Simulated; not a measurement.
Gas-phase electronic energies from the program, PBE0-D4/def2-TZVP geometries. CCSD(T)/CBS adds triple-zeta CCSD(T) − MP2 to the extrapolated MP2 energy (def2 sets, frozen cores). DFT in def2-TZVPP. B3LYP here is the variant with VWN-RPA as its local correlation; programs differ in this. Each species was taken in one conformer, which may not be the lowest.

`F[SiH]([SiH3])P` + `CC[SiH3]` → `CC[SiH2]P` + `F[SiH2][SiH3]`  (formal exchange of groups at a P–Si bond)

`F[SiH]([SiH3])P`:

Z-matrix (Å, degrees):
```
Si
Si 1 2.341
P 1 2.251 2 113.7
F 1 1.609 2 108.9 3 120.5
H 1 1.488 2 111.7 3 -120.9
H 2 1.487 1 112.3 3 -178.5
H 2 1.487 1 109.4 3 -56.9
H 2 1.488 1 107.9 3 61.3
H 3 1.423 1 90.8 2 -63.0
H 3 1.421 1 94.7 2 30.5
```

`CC[SiH3]`:

Z-matrix (Å, degrees):
```
C
C 1 1.526
H 1 1.093 2 111.4
H 1 1.093 2 111.6 3 120.1
H 1 1.093 2 111.4 3 -119.8
Si 2 1.876 1 113.4 3 59.9
H 2 1.095 1 110.5 3 -178.6
H 2 1.095 1 110.5 3 -61.7
H 6 1.489 2 110.4 1 -59.6
H 6 1.489 2 110.4 1 59.7
H 6 1.489 2 111.1 1 -180.0
```

`CC[SiH2]P`:

```xyz
13

C     1.463    0.202   -0.863
C     0.570    1.054    0.033
Si   -0.723    0.067    0.972
P    -2.074   -0.992   -0.498
H     2.222    0.807   -1.365
H     0.885   -0.304   -1.641
H     1.985   -0.570   -0.291
H     0.051    1.817   -0.557
H     1.173    1.596    0.770
H    -0.056   -0.886    1.904
H    -1.590    0.974    1.775
H    -2.754   -1.723    0.512
H    -1.150   -2.042   -0.753
```

`F[SiH2][SiH3]`:

```xyz
8

F     0.530   -1.267    1.805
Si   -0.126   -1.097    0.348
Si    0.116    1.116   -0.380
H     0.560   -2.045   -0.570
H    -1.559   -1.478    0.451
H    -0.574    2.053    0.546
H    -0.499    1.231   -1.731
H     1.553    1.486   -0.470
```

| level | ΔE (eV) |
| --- | --- |
| B3LYP | 0.05 |
| r2SCAN0 | 0.04 |

(1) What does CCSD(T)/CBS give? (Best estimate.)

Largest T1 diagnostic among the species: 0.014.

Answers

(1) The calculation gave: +0.03 eV. The listed levels differ from it by 0.02, 0.01 eV.

Leaving LDA and LC-ωPBE aside and taking each functional with its dispersion term where it has one, the values, not all of them listed here, spread over 0.03 eV, from PBE-QIDH to B97M-V.

CCSD(T)/CBS has its own doubt, a few kJ/mol and more with outer-core shells, so smaller differences from it don't rank the levels.

Wall-clock times of runs on species here (8 to 13 atoms): PBE0-D4/def2-TZVPP single point (4 runs), 1.9 to 4.5 s each; LC-wPBE/def2-TZVPP single point (2 runs), 2.7 to 3.6 s each; B97M-V/def2-TZVPP single point (4 runs), 4.1 to 15 s each; PBE0-D4/def2-TZVP relaxation (4 runs), 8.5 to 31 s each; CCSD(T)/def2-TZVPP single point (4 runs), 13 s to 7.1 min each; PBE0-D4/def2-TZVP vibrational analysis (4 runs), 40 s to 2.8 min each. They ran on 2 to 4 threads of Arm Neoverse V2 (where recorded). Some hosts were shared, so the times are rough. The program was a development build.
